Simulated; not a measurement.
Reactions of `CCCCCC(C)C`.

Program: an electronic-structure code. Geometries: PBE0-D4/def2-TZVP. ΔE: electronic, gas phase. CBS: MP2 limit from def2 TZ/QZ plus the TZ coupled-cluster correction, frozen cores. This one scheme is used for every species. Functionals use def2-TZVPP. B3LYP here is the variant with VWN-RPA as its local correlation; programs differ in this. Triplets are unrestricted, without spin–orbit coupling. One conformer a species, not always the lowest.

```json
{"reaction": "`CCCCCC(C)C` → `CCC(CC)C(C)C`", "CCSD(T)/CBS(def2) (kcal/mol)": "1.2"}
{"reaction": "`CCCCCC(C)C` → `CCCCC(C)C` + `[CH2]` (triplet)", "CCSD(T)/CBS(def2) (kcal/mol)": "103.9"}
{"reaction": "`CCCCCC(C)C` → `CCC(C)(C)C(C)C`", "CCSD(T)/CBS(def2) (kcal/mol)": "?"}
{"reaction": "`CCCCCC(C)C` + `CCCCCC` → `CCCCCCCCCCC` + `CCC`", "CCSD(T)/CBS(def2) (kcal/mol)": "1.0"}
{"reaction": "`CCCCCC(C)C` + H₂ → `CCCCC(C)C` + CH₄", "CCSD(T)/CBS(def2) (kcal/mol)": "?"}
{"reaction": "`CCCCCC(C)C` → `CC(C)C(C)C(C)C`", "CCSD(T)/CBS(def2) (kcal/mol)": "1.6"}
{"reaction": "`CCCCCC(C)C` + `CN[Si](O)(F)Cl` → `CN[Si](F)(Cl)OC` + `CCCCCCC`", "CCSD(T)/CBS(def2) (kcal/mol)": "14.7"}
{"reaction": "`CCCCCC(C)C` → `CCC(C)(CC)CC`", "CCSD(T)/CBS(def2) (kcal/mol)": "?"}
{"reaction": "`CCCCCC(C)C` + NH₃ → `CCCCN` + `CC(C)C`", "CCSD(T)/CBS(def2) (kcal/mol)": "8.9"}
{"reaction": "`CCCCCC(C)C` + `OBO` → `CCB(O)O` + `CCCC(C)C`", "CCSD(T)/CBS(def2) (kcal/mol)": "-8.6"}
```

Task: Fill in the missing values. (Estimate.)

Result: the program gave: `CCCCCC(C)C` → `CCC(C)(C)C(C)C`: -0.5 kcal/mol; `CCCCCC(C)C` + H₂ → `CCCCC(C)C` + CH₄: -16.3 kcal/mol; `CCCCCC(C)C` → `CCC(C)(CC)CC`: -0.1 kcal/mol.

Largest T1 diagnostic: 0.013, for `OBO`.

Wall times of runs on species here (2 to 35 atoms): PBE0-D4/def2-TZVPP single point (21 runs), 0.05 to 22 s each on 2 to 11 threads, plus one NVIDIA H100 GPU for 11 of the runs; CCSD(T)/def2-TZVPP single point (21 runs), 0.1 s to 5.1 min each on 2 to 11 threads, plus one NVIDIA H100 GPU for 11 of the runs. They ran on various AMD EPYC, Arm Neoverse and Intel Xeon processors (where recorded). Some hosts and some GPUs were shared with other jobs. The program was a development build.
